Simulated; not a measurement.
This geometry of CH$_{4}$BFSi (8 atoms, charge 0, multiplicity 1) is a first-order saddle point.

The calculation used RKS B3LYP-D4/def2-SVP.

```xyz
8
Properties=species:S:1:pos:R:3
C 0.172 1.125 -0.536
Si -0.859 -0.318 0.215
B 0.198 -1.909 0.402
F 0.475 -3.154 0.289
H 0.094 2.000 0.128
H -0.232 1.407 -1.520
H 1.238 0.888 -0.657
H -1.087 -0.039 1.679
```

**Question.** Which two structures does it join? (They come from a converged band through this point; their orientation in space is the band's.)

**Answer.** No bond is made or broken. The dihedral H7–C1–Si2–B3 goes from -69 to 53°. The two ends are copies of one structure, up to a mirror image or an exchange of like atoms.

First end point:

```xyz
8
Properties=species:S:1:pos:R:3
C 0.148 1.124 -0.503
Si -0.792 -0.233 0.476
B 0.079 -1.928 0.241
F 0.162 -3.173 -0.039
H -0.460 2.044 -0.491
H 0.276 0.830 -1.556
H 1.134 1.357 -0.076
H -0.548 -0.022 1.948
```

Last end point:

```xyz
8
Properties=species:S:1:pos:R:3
C 0.195 1.110 -0.519
Si -0.879 -0.347 0.118
B 0.233 -1.871 0.473
F 0.603 -3.094 0.401
H 0.852 1.530 0.256
H -0.478 1.908 -0.872
H 0.810 0.797 -1.377
H -1.336 -0.032 1.520
```

**Question.** How far does it lie above each of them?

**Answer.** 1.1 kcal/mol above the first and 1.1 kcal/mol above the second. This is the barrier of this one path; another mechanism may lie lower.

Time of the run: 2.9 min on 1 thread of Arm Neoverse N1, with other jobs on the host, peak memory 0.15 GiB.
